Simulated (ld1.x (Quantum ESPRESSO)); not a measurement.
## Transferability test, PAW potential for niobium (Nb)

ld1.x (Quantum ESPRESSO) 7.5 input, shortened:

```
&input
   title='Nb', zed=41., rel=1, dft='PZ', iswitch=3,
   config='[Kr] 4d3 5s2 5p0'
 /
 &inputp
   pseudotype=3, lpaw=.true., tm=.true., lloc=-1, rcloc=1.25,
   nlcc=.true., new_core_ps=.true.,
   which_augfun='BESSEL', rmatch_augfun=1.10
 /
6
4S  1  0   2.00   0.00  1.50  1.65  0.0
5S  2  0   2.00   0.00  1.50  1.65  0.0
4P  2  1   6.00   0.00  1.70  1.85  0.0
5P  3  1   0.00   0.00  1.70  1.85  0.0
4D  3  2   3.00   0.00  2.05  2.45  0.0
4D  3  2   0.00   5.00  2.05  2.45  0.0
 &test
   configts(1)='4s2 4p6 4d3 5s2 5p0'
 /
```

Energies are relative to the spin-unpolarised reference configuration 4s2 4p6 4d3 5s2 5p0; without spin polarisation the order of configurations can differ from experiment. Not all tests gave a result: test run stopped at test 6 of 9 (negative rho).

```csv
valence configuration,charge,ΔE all-electron (eV),error AE − PS (meV)
4s2 4p6 4d4 5s1 5p0,0,0.561,+0.3
4s2 4p6 4d4 5s0 5p0,+1,7.477,-1.4
4s2 4p6 4d3 5s0 5p0,+2,21.753,-1.5
4s2 4p6 4d4 5s0.5 5p0,+0.5,3.326,-0.4
4s2 4p6 4d4.5 5s0.5 5p0,0,1.145,+1.8
```

Time and hardware: the run behind this needed 2.1 s of wall time on one thread (processor not recorded).
